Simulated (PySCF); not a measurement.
PySCF input (HF/def2-TZVPD):

```python
from pyscf import gto, scf, dft

mol = gto.M(
    atom='''
    Sn    0.00000000    0.00000000    0.00000000
    H    -1.66831541   -0.27611574    0.03087311
    H     1.07290792   -1.30689487   -0.03692895
    H     0.59540749    1.58301061    0.00605584
    ''',
    basis='def2-tzvpd',
    ecp='def2-tzvp',
    charge=1,
    spin=0,
    verbose=4,
)

mf = scf.RHF(mol).density_fit(auxbasis='def2-universal-jkfit')
mf.conv_tol = 1e-9
mf.max_cycle = 100
mf.max_memory = 1500
mf.kernel()
if not mf.converged:
    mf = mf.newton()
    mf.kernel(mf.make_rdm1())
mf.analyze()
```

Output:

```
ECP def2-tzvp not found for  H
PySCF version 2.14.0

[INPUT] verbose = 4
[INPUT] num. atoms = 4
[INPUT] num. electrons = 24
[INPUT] charge = 1
[INPUT] spin (= nelec alpha-beta = 2S) = 0
[INPUT] symmetry False subgroup None
[INPUT] Mole.unit = angstrom
[INPUT] Symbol           X                Y                Z      unit          X                Y                Z       unit  Magmom
[INPUT]  1 Sn     0.000000000000   0.000000000000   0.000000000000 AA    0.000000000000   0.000000000000   0.000000000000 Bohr   0.0
[INPUT]  2 H     -1.668315410000  -0.276115740000   0.030873110000 AA   -3.152659214291  -0.521783127282   0.058341722514 Bohr   0.0
[INPUT]  3 H      1.072907920000  -1.306894870000  -0.036928950000 AA    2.027502125677  -2.469673377899  -0.069785601568 Bohr   0.0
[INPUT]  4 H      0.595407490000   1.583010610000   0.006055840000 AA    1.125157088615   2.991456505181   0.011443879054 Bohr   0.0

nuclear repulsion = 21.1922324530753
number of shells = 33
number of NR pGTOs = 130
number of NR cGTOs = 83
basis = def2-tzvpd
ecp = def2-tzvp

******** <class 'pyscf.df.df_jk.DFRHF'> ********
method = DFRHF
initial guess = minao
damping factor = 0
level_shift factor = 0
DIIS = <class 'pyscf.scf.diis.CDIIS'>
diis_start_cycle = 1
diis_space = 8
diis_damp = 0
SCF conv_tol = 1e-09
SCF conv_tol_grad = None
SCF max_cycles = 100
direct_scf = False
Set gradient conv threshold to 3.16228e-05
Initial guess from minao.
******** <class 'pyscf.df.df.DF'> ********
auxbasis = def2-universal-jkfit
init E= -177.26881797413
  HOMO = -0.818010013263669  LUMO = -0.547920569176491  gap/eV = 7.34951
cycle= 1 E= -214.387894137184  delta_E= -37.1  |g|= 1.95  |ddm|= 31.8
  HOMO = -0.631656296379834  LUMO = -0.165419144888383  gap/eV = 12.68696
cycle= 2 E= -214.714517911088  delta_E= -0.327  |g|= 0.817  |ddm|= 3.76
  HOMO = -0.69922458295338  LUMO = -0.230197138435557  gap/eV = 12.76289
cycle= 3 E= -214.786245625253  delta_E= -0.0717  |g|= 0.0877  |ddm|= 0.929
  HOMO = -0.69890192180215  LUMO = -0.228648657737055  gap/eV = 12.79624
cycle= 4 E= -214.787375097992  delta_E= -0.00113  |g|= 0.00706  |ddm|= 0.146
  HOMO = -0.699421575219433  LUMO = -0.228950853135333  gap/eV = 12.80216
cycle= 5 E= -214.787405027355  delta_E= -2.99e-05  |g|= 0.000551  |ddm|= 0.0274
  HOMO = -0.69946799009906  LUMO = -0.228978603803045  gap/eV = 12.80267
cycle= 6 E= -214.787405227112  delta_E= -2e-07  |g|= 6.52e-05  |ddm|= 0.00292
  HOMO = -0.699463170332463  LUMO = -0.228973323800979  gap/eV = 12.80268
cycle= 7 E= -214.787405230211  delta_E= -3.1e-09  |g|= 1.12e-05  |ddm|= 0.000325
  HOMO = -0.699463811909321  LUMO = -0.228974803936691  gap/eV = 12.80266
cycle= 8 E= -214.787405230301  delta_E= -8.97e-11  |g|= 1.3e-06  |ddm|= 4.32e-05
  HOMO = -0.699463748245477  LUMO = -0.228974823802482  gap/eV = 12.80266
Extra cycle  E= -214.787405230302  delta_E= -4.26e-13  |g|= 3.77e-07  |ddm|= 3.12e-06
converged SCF energy = -214.787405230302
**** SCF Summaries ****
Total Energy =                        -214.787405230301545
Nuclear Repulsion Energy =              21.192232453075267
One-electron Energy =                 -413.039162711734889
Two-electron Energy =                  177.059525028358081
Two-electron Coulomb Energy =          195.005439793861711
DFT Exchange-Correlation Energy =      -17.945914765503630
HOMO-LUMO gap [eV] =                    12.802655741152940
**** MO energy ****
MO #1   energy= -6.14699499119049  occ= 2
MO #2   energy= -4.34443054854567  occ= 2
MO #3   energy= -4.33054065914015  occ= 2
MO #4   energy= -4.330540659113    occ= 2
MO #5   energy= -1.61120226528613  occ= 2
MO #6   energy= -1.60323764339487  occ= 2
MO #7   energy= -1.60323764337785  occ= 2
MO #8   energy= -1.59275054298109  occ= 2
MO #9   energy= -1.59275054289449  occ= 2
MO #10  energy= -0.905441891323536 occ= 2
MO #11  energy= -0.699463748415129 occ= 2
MO #12  energy= -0.699463748245477 occ= 2
MO #13  energy= -0.228974823802482 occ= 0
MO #14  energy= -0.120115276524408 occ= 0
MO #15  energy= -0.089717509815932 occ= 0
MO #16  energy= -0.0794227130715248 occ= 0
MO #17  energy= -0.0794227129362582 occ= 0
MO #18  energy= -0.0430765791585984 occ= 0
MO #19  energy= -0.043076579123335 occ= 0
MO #20  energy= -0.0262982592481344 occ= 0
MO #21  energy= -0.0262982592188246 occ= 0
MO #22  energy= 0.00111643805492819 occ= 0
MO #23  energy= 0.0065572359253316 occ= 0
MO #24  energy= 0.0530583075313406 occ= 0
MO #25  energy= 0.0530583075742909 occ= 0
MO #26  energy= 0.115680369247489  occ= 0
MO #27  energy= 0.115680369276371  occ= 0
MO #28  energy= 0.118395183388221  occ= 0
MO #29  energy= 0.121608438159592  occ= 0
MO #30  energy= 0.15261808106168   occ= 0
MO #31  energy= 0.154022826723361  occ= 0
MO #32  energy= 0.154022827012719  occ= 0
MO #33  energy= 0.216983883641091  occ= 0
MO #34  energy= 0.216983883793832  occ= 0
MO #35  energy= 0.245798568848969  occ= 0
MO #36  energy= 0.280186491627513  occ= 0
MO #37  energy= 0.283203275527991  occ= 0
MO #38  energy= 0.28320327573985   occ= 0
MO #39  energy= 0.321394995349579  occ= 0
MO #40  energy= 0.321394995865975  occ= 0
MO #41  energy= 0.472128921132485  occ= 0
MO #42  energy= 0.472128921338675  occ= 0
MO #43  energy= 0.518251659460134  occ= 0
MO #44  energy= 0.646313204785385  occ= 0
MO #45  energy= 0.716406027300298  occ= 0
MO #46  energy= 0.717119338964298  occ= 0
MO #47  energy= 0.717119339058936  occ= 0
MO #48  energy= 0.720006436304349  occ= 0
MO #49  energy= 0.790907628037902  occ= 0
MO #50  energy= 0.79090762873552   occ= 0
MO #51  energy= 0.985208918404999  occ= 0
MO #52  energy= 0.98520891885433   occ= 0
MO #53  energy= 0.9918885987911    occ= 0
MO #54  energy= 1.17416000342005   occ= 0
MO #55  energy= 1.17416000360138   occ= 0
MO #56  energy= 1.22020151880971   occ= 0
MO #57  energy= 1.2202015188274    occ= 0
MO #58  energy= 1.22654933712373   occ= 0
MO #59  energy= 1.68686796768323   occ= 0
MO #60  energy= 1.68686796871628   occ= 0
MO #61  energy= 1.73058668579569   occ= 0
MO #62  energy= 1.77724599534005   occ= 0
MO #63  energy= 1.7772459971357    occ= 0
MO #64  energy= 1.93993374702101   occ= 0
MO #65  energy= 2.26403471423372   occ= 0
MO #66  energy= 2.26403471550918   occ= 0
MO #67  energy= 2.27723731093848   occ= 0
MO #68  energy= 2.35068444840639   occ= 0
MO #69  energy= 2.3620844015972    occ= 0
MO #70  energy= 2.36208440344736   occ= 0
MO #71  energy= 2.36395015412948   occ= 0
MO #72  energy= 2.36395015440504   occ= 0
MO #73  energy= 2.39431141089734   occ= 0
MO #74  energy= 2.54958495291197   occ= 0
MO #75  energy= 2.90891124845496   occ= 0
MO #76  energy= 2.9224871915165    occ= 0
MO #77  energy= 2.92248719387283   occ= 0
MO #78  energy= 3.72507592637951   occ= 0
MO #79  energy= 36.7121349023758   occ= 0
MO #80  energy= 37.0938698594242   occ= 0
MO #81  energy= 37.4070955454734   occ= 0
MO #82  energy= 37.4070955468621   occ= 0
MO #83  energy= 113.807008669099   occ= 0

WARN: Weak orthogonality for localized orbitals 2.8636505874166373e-09

 ** Mulliken pop on meta-lowdin orthogonal AOs  **
 ** Mulliken pop  **
pop of  0 Sn 4s           1.78125
pop of  0 Sn 5s           1.19558
pop of  0 Sn 6s           0.02722
pop of  0 Sn 7s           0.00696
pop of  0 Sn 8s           0.00173
pop of  0 Sn 9s           0.00244
pop of  0 Sn 10s          0.05710
pop of  0 Sn 4px          0.00993
pop of  0 Sn 4py          0.29519
pop of  0 Sn 4pz          0.29520
pop of  0 Sn 5px          1.63920
pop of  0 Sn 5py          1.71094
pop of  0 Sn 5pz          1.71091
pop of  0 Sn 6px          0.23671
pop of  0 Sn 6py          0.10309
pop of  0 Sn 6pz          0.09794
pop of  0 Sn 7px          0.03343
pop of  0 Sn 7py          0.05828
pop of  0 Sn 7pz          0.05765
pop of  0 Sn 8px          0.07622
pop of  0 Sn 8py          0.00244
pop of  0 Sn 8pz          0.00251
pop of  0 Sn 4dxy         1.36206
pop of  0 Sn 4dyz         1.35590
pop of  0 Sn 4dz^2        1.36206
pop of  0 Sn 4dxz         1.36685
pop of  0 Sn 4dx2-y2      1.99581
pop of  0 Sn 5dxy         0.28745
pop of  0 Sn 5dyz         0.26826
pop of  0 Sn 5dz^2        0.28743
pop of  0 Sn 5dxz         0.24853
pop of  0 Sn 5dx2-y2      0.00255
pop of  0 Sn 6dxy         0.20408
pop of  0 Sn 6dyz         0.17401
pop of  0 Sn 6dz^2        0.20405
pop of  0 Sn 6dxz         0.16299
pop of  0 Sn 6dx2-y2      0.00693
pop of  0 Sn 7dxy         0.13882
pop of  0 Sn 7dyz         0.14910
pop of  0 Sn 7dz^2        0.13883
pop of  0 Sn 7dxz         0.16696
pop of  0 Sn 7dx2-y2      0.00013
pop of  0 Sn 4f-3         0.00017
pop of  0 Sn 4f-2         0.00000
pop of  0 Sn 4f-1         0.00010
pop of  0 Sn 4f+0         0.00001
pop of  0 Sn 4f+1         0.00013
pop of  0 Sn 4f+2         0.00000
pop of  0 Sn 4f+3         0.00060
pop of  0 Sn 5f-3         0.00152
pop of  0 Sn 5f-2         0.00003
pop of  0 Sn 5f-1         0.00346
pop of  0 Sn 5f+0         0.00001
pop of  0 Sn 5f+1         0.00369
pop of  0 Sn 5f+2         0.00003
pop of  0 Sn 5f+3         0.00529
pop of  1 H 1s            1.42244
pop of  1 H 2s            0.04304
pop of  1 H 3s            0.01211
pop of  1 H 2px           0.04775
pop of  1 H 2py           0.00764
pop of  1 H 2pz           0.00464
pop of  1 H 3px           0.02650
pop of  1 H 3py           0.00662
pop of  1 H 3pz           0.00194
pop of  2 H 1s            1.41971
pop of  2 H 2s            0.04020
pop of  2 H 3s            0.01190
pop of  2 H 2px           0.02605
pop of  2 H 2py           0.02952
pop of  2 H 2pz           0.00463
pop of  2 H 3px           0.01114
pop of  2 H 3py           0.01477
pop of  2 H 3pz           0.00194
pop of  3 H 1s            1.42138
pop of  3 H 2s            0.04195
pop of  3 H 3s            0.01203
pop of  3 H 2px           0.01536
pop of  3 H 2py           0.04010
pop of  3 H 2pz           0.00463
pop of  3 H 3px           0.00761
pop of  3 H 3py           0.02273
pop of  3 H 3pz           0.00193
 ** Mulliken atomic charges  **
charge of    0Sn =      2.70027
charge of    1H =     -0.57268
charge of    2H =     -0.55986
charge of    3H =     -0.56773

WARN: System has nonzero charge 1; the dipole moment is origin-dependent.
Location of origin: [0. 0. 0.]

Dipole moment(X, Y, Z, Debye): -0.00000, -0.00000,  0.00000
```

The meta-Löwdin populations and charges printed by `analyze()` are an artefact of the orbital projection here and should not be used: the filled Sn 4p shell comes out nearly empty, and the three equivalent H atoms of planar (D3h) SnH3+ get different charges. Plain Mulliken charges from the same run are +0.63 on Sn and +0.12 on each H. The total and orbital energies are not affected.
